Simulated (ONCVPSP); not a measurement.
# How hard is this Np (Z = 93) ONCV potential?

ONCVPSP 4.0.1 input, shortened (lines: element, Z, core and valence counts, functional; n l f; lmax; l rc ep ncon nbas qcut; lloc lpopt rc5 dvloc0; l nproj debl; icmod fcfact rcfact), PBE, scalar-relativistic:

```
  Np 93.00   13    5        4      upf
    1    0    2.00
    2    0    2.00
    2    1    6.00
    3    0    2.00
    3    1    6.00
    3    2   10.00
    4    0    2.00
    4    1    6.00
    4    2   10.00
    4    3   14.00
    5    0    2.00
    5    1    6.00
    5    2   10.00
    5    3    3.50
    6    0    2.00
    6    1    6.00
    6    2    1.50
    7    0    2.00
    3
    0    2.20    0.00    3    6    5.30
    1    2.85    0.00    3    7    4.60
    2    2.75    0.00    4    8    3.20
    3    1.95    0.00    4    9    9.80
    4    5    1.40    6.00
    0    2    1.90
    1    2    0.60
    2    2    0.70
    3    2    3.50
    0    0.00    0.00
```

In the p channel the program set the typed energies aside and used -0.921, 0.250 Ha.

Problem. For each optimised wave give the share of its norm inside rc, the residual kinetic energy above qcut (Ha) and the cutoffs (Ha) for errors of 10, 1, 0.1 and 0.01 mHa per electron.

Solution.

```tsv
wave	norm inside rc	residual KE	10 mHa	1 mHa	0.1 mHa	0.01 mHa
6s	0.944	8.5e-06	7.8	10.2	12.0	14.7
7s	0.067	5.7e-06	6.3	9.6	11.8	14.0
6p	0.951	1.7e-07	4.0	5.2	6.3	7.1
p projector 2	0.071	7.2e-07	3.1	4.4	5.4	8.0
6d	0.475	6.4e-04	3.5	5.0	9.0	26.3
d projector 2	0.246	2.0e-03	4.1	5.5	9.7	25.1
5f	0.845	1.1e-07	29.4	34.7	39.0	42.3
f projector 2	0.252	3.6e-06	32.6	38.3	42.6	47.0
```

The occupied waves need 35 Ha and 39 Ha for 1 and 0.1 mHa. Note: no bound ghost flagged; GHOST(+) flagged for s at 58.4 eV.

Cost: the ONCVPSP run behind this took 9.6 s of wall time on one thread (processor not recorded).
